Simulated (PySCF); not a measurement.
These 10 structures share the formula C8H16. The calculation used PBE0-D3(BJ)/def2-SVP geometry optimisation, gas phase (PySCF 2.14.0). One conformer each; no zero-point energy, no entropy. No frequencies were run at this level. Point groups hold within 0.08 Å.

Question: Rank from lowest to highest electronic energy at this level (kcal/mol).
A. `[CH3:1][C:2]1([CH3:3])[CH2:4][CH2:5][CH2:6][CH2:7][CH2:8]1` with C1–C2–C4–C5 172°, C2–C4–C5–C6 -55°, C4–C5–C6–C7 55°, C5–C6–C7–C8 -55° (1,1-dimethylcyclohexane)
B. `[CH2:1]=[CH:2][CH2:3][CH2:4][CH2:5][CH2:6][CH2:7][CH3:8]` with C1–C2–C3–C4 119°, C2–C3–C4–C5 179°, C3–C4–C5–C6 180°, C4–C5–C6–C7 180°, C5–C6–C7–C8 180°
C. `[CH3:1][CH:2]1[CH2:3][CH2:4][CH2:5][CH2:6][CH2:7][CH2:8]1` with C1–C2–C3–C4 -165°, C2–C3–C4–C5 87°, C3–C4–C5–C6 -69°, C4–C5–C6–C7 52° (methylcycloheptane)
D. `[CH2:1]=[C:2]([CH3:3])[C:4]([CH3:5])([CH3:6])[CH2:7][CH3:8]` with C1–C2–C4–C5 117°, C2–C4–C7–C8 58°
E. `[CH3:1][CH2:2][CH:3]1[CH2:4][CH2:5][CH2:6][CH2:7][CH2:8]1` with C1–C2–C3–C4 171°, C2–C3–C4–C5 180°, C3–C4–C5–C6 -55°, C4–C5–C6–C7 55°, C5–C6–C7–C8 -55°
F. `[CH3:1][C@@H:2]1[CH2:3][CH2:4][CH2:5][CH2:6][C@H:7]1[CH3:8]` with C1–C2–C3–C4 179°, C2–C3–C4–C5 55°, C3–C4–C5–C6 -55°, C4–C5–C6–C7 55°
G. `[CH2:1]=[C:2]([CH3:3])[CH2:4][C:5]([CH3:6])([CH3:7])[CH3:8]` with C1–C2–C4–C5 -87° (diisobutylene)
H. `[CH2:1]=[CH:2][CH2:3][C@@H:4]([CH3:5])[CH:6]([CH3:7])[CH3:8]` with C1–C2–C3–C4 -121°, C2–C3–C4–C5 67°, C3–C4–C6–C7 -56° (4,5-dimethyl-1-hexene)
I. `[CH2:1]=[CH:2][CH2:3][C:4]([CH3:5])([CH3:6])[CH2:7][CH3:8]` with C1–C2–C3–C4 115°, C2–C3–C4–C5 -64°, C3–C4–C7–C8 57° (4,4-dimethyl-1-hexene)
J. `[CH3:1][C:2]([CH3:3])=[C:4]([CH3:5])[CH:6]([CH3:7])[CH3:8]` with C2–C4–C6–C7 103° (2,3,4-trimethyl-2-pentene)

Answer: F (0.0), A (0.4), E (1.1), C (7.0), J (24.6), G (25.3), D (26.5), I (28.4), H (29.1), B (29.6).

As drawn, the highest has a C=C bond outside aromatic rings, which the lowest lacks. Neighbours under 2.5 kcal/mol apart (C[C@@H]1CCCC[C@H]1C and CC1(C)CCCCC1; CC1(C)CCCCC1 and CCC1CCCCC1; CC(C)=C(C)C(C)C and C=C(C)CC(C)(C)C; C=C(C)CC(C)(C)C and C=C(C)C(C)(C)CC; others) can change places with a better method, another conformer or zero-point energy.

| SMILES | E (Eh) | E rel (kcal/mol) | dipole (D) | point group | A, B, C (MHz) |
| --- | --- | --- | --- | --- | --- |
| C[C@@H]1CCCC[C@H]1C | -313.92012 | 0.0 | 0.03 | C2 | 2635, 1905, 1205 |
| CC1(C)CCCCC1 | -313.91948 | 0.4 | 0.08 | Cs | 3007, 1696, 1491 |
| CCC1CCCCC1 | -313.91835 | 1.1 | 0.03 | C1 | 3840, 1296, 1050 |
| CC1CCCCCC1 | -313.90900 | 7.0 | 0.07 | C1 | 2945, 1696, 1251 |
| CC(C)=C(C)C(C)C | -313.88090 | 24.6 | 0.12 | C1 | 2791, 1353, 1135 |
| C=C(C)CC(C)(C)C | -313.87978 | 25.3 | 0.48 | C1 | 2996, 1363, 1211 |
| C=C(C)C(C)(C)CC | -313.87796 | 26.5 | 0.50 | C1 | 2092, 1762, 1578 |
| C=CCC(C)(C)CC | -313.87489 | 28.4 | 0.36 | C1 | 2534, 1450, 1185 |
| C=CC[C@@H](C)C(C)C | -313.87372 | 29.1 | 0.45 | C1 | 3249, 1096, 1010 |
| C=CCCCCCC | -313.87289 | 29.6 | 0.45 | C1 | 9863, 526.5, 519.8 |

Question: How do the relative energies change in single points at PBE0/pcSseg-1 (no added dispersion term) on the same geometries?

Answer: 
```
             SMILES  PBE0-D3(BJ)/def2-SVP (kcal/mol)  PBE0/pcSseg-1 (kcal/mol)  shift
C[C@@H]1CCCC[C@H]1C                              0.0                       0.0    0.0
       CC1(C)CCCCC1                              0.4                       0.3   -0.1
         CCC1CCCCC1                              1.1                       1.0   -0.1
         CC1CCCCCC1                              7.0                       7.2   +0.2
    CC(C)=C(C)C(C)C                             24.6                      22.1   -2.5
    C=C(C)CC(C)(C)C                             25.3                      22.6   -2.7
    C=C(C)C(C)(C)CC                             26.5                      24.1   -2.4
      C=CCC(C)(C)CC                             28.4                      25.5   -2.9
 C=CC[C@@H](C)C(C)C                             29.1                      26.1   -3.0
          C=CCCCCCC                             29.6                      25.4   -4.2
```

Each column counts from its own lowest isomer. The lowest isomer stays, but the order above it changes; the largest shift is 4.2 kcal/mol.

Question: As an exercise, what shares would exp(−E/RT) give at 500 K from these electronic energies alone (no entropy, no degeneracies)?

Answer: RT = 0.994 kcal/mol: C[C@@H]1CCCC[C@H]1C 50.1 %, CC1(C)CCCCC1 33.5 %, CCC1CCCCC1 16.4 %, CC1CCCCCC1 under 0.1 %, CC(C)=C(C)C(C)C under 0.1 %, C=C(C)CC(C)(C)C under 0.1 %, C=C(C)C(C)(C)CC under 0.1 %, C=CCC(C)(C)CC under 0.1 %, C=CC[C@@H](C)C(C)C under 0.1 %, C=CCCCCCC under 0.1 %.

Wall times with 24 atoms in the input: PBE0/pcSseg-1 NMR shielding (10 runs), 29 s to 1.7 min each; PBE0-D3(BJ)/def2-SVP geometry optimisation (10 runs), 62 s to 5.1 min each. They ran on one thread (processor not recorded). This isn't a like-for-like benchmark.
